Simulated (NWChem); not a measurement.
System meant: C2H5AuS; SMILES of its parts C=C.[SH][Au]

NWChem input:

```
start job
memory heap 200 mb stack 900 mb global 1100 mb
geometry units angstroms noautoz
  Au     0.006003    -0.035649    -0.010100
  S      0.010873     2.242002    -0.069866
  H      0.020643     2.431517     1.269945
  C     -0.691180    -2.105247    -0.007237
  C      0.693695    -2.108425    -0.015554
  H     -1.249335    -2.244522     0.923970
  H     -1.260964    -2.241641    -0.931824
  H      1.251683    -2.247386    -0.946929
  H      1.262366    -2.250368     0.908864
end
basis spherical
  * library def2-svp
end
ecp
  Au library def2-ecp
end
dft
  odft
  mult 2
  xc b3lyp
  iterations 150
  mulliken
end
task dft energy
```

End of the output:

```
                                 NWChem DFT Module
                                 -----------------

 Summary of "ao basis" -> "ao basis" (spherical)
 ------------------------------------------------------------------------------
       Tag                 Description            Shells   Functions and Types
 ---------------- ------------------------------  ------  ---------------------
 Au                         def2-svp                12       32   6s3p2d1f
 S                          def2-svp                 8       18   4s3p1d
 H                          def2-svp                 3        5   2s1p
 C                          def2-svp                 6       14   3s2p1d

 Summary of "ao basis" -> "ao basis" (spherical)
 ------------------------------------------------------------------------------
       Tag                 Description            Shells   Functions and Types
 ---------------- ------------------------------  ------  ---------------------
 Au                         def2-svp                12       32   6s3p2d1f
 S                          def2-svp                 8       18   4s3p1d
 H                          def2-svp                 3        5   2s1p
 C                          def2-svp                 6       14   3s2p1d

      Symmetry analysis of basis
      --------------------------

        a'         63
        a"         40

  number of electrons :                   52
  multiplicity        :                    2
 ------------------------------------------------------------------------
  no. of electrons and multiplicity not compatible                  52
 ------------------------------------------------------------------------
 ------------------------------------------------------------------------
  current input line :
    27: task dft energy
 ------------------------------------------------------------------------
 ------------------------------------------------------------------------
 There is an error in the input file
 ------------------------------------------------------------------------
 For more information see the NWChem manual at https://nwchemgit.github.io

0: no. of electrons and multiplicity not compatible:Received an Error in Communication
```

### Question
Find the fault in this run and fix the input.

### Answer
The input was rejected before any calculation. Cause: the multiplicity doesn't fit the number of electrons (an even count wants an odd multiplicity, and the reverse). This input runs:
```
start job
memory heap 200 mb stack 900 mb global 1100 mb
geometry units angstroms noautoz
  Au     0.006003    -0.035649    -0.010100
  S      0.010873     2.242002    -0.069866
  H      0.020643     2.431517     1.269945
  C     -0.691180    -2.105247    -0.007237
  C      0.693695    -2.108425    -0.015554
  H     -1.249335    -2.244522     0.923970
  H     -1.260964    -2.241641    -0.931824
  H      1.251683    -2.247386    -0.946929
  H      1.262366    -2.250368     0.908864
end
basis spherical
  Au library def2-svp
  S library def2-svp
  H library def2-svp
  C library def2-svp
end
ecp
  Au library def2-ecp
end
dft
  xc b3lyp
  iterations 150
  mulliken
end
task dft energy
```
It converges to -613.05253 Ha (B3LYP/def2-SVP with def2 effective core potentials on Au).
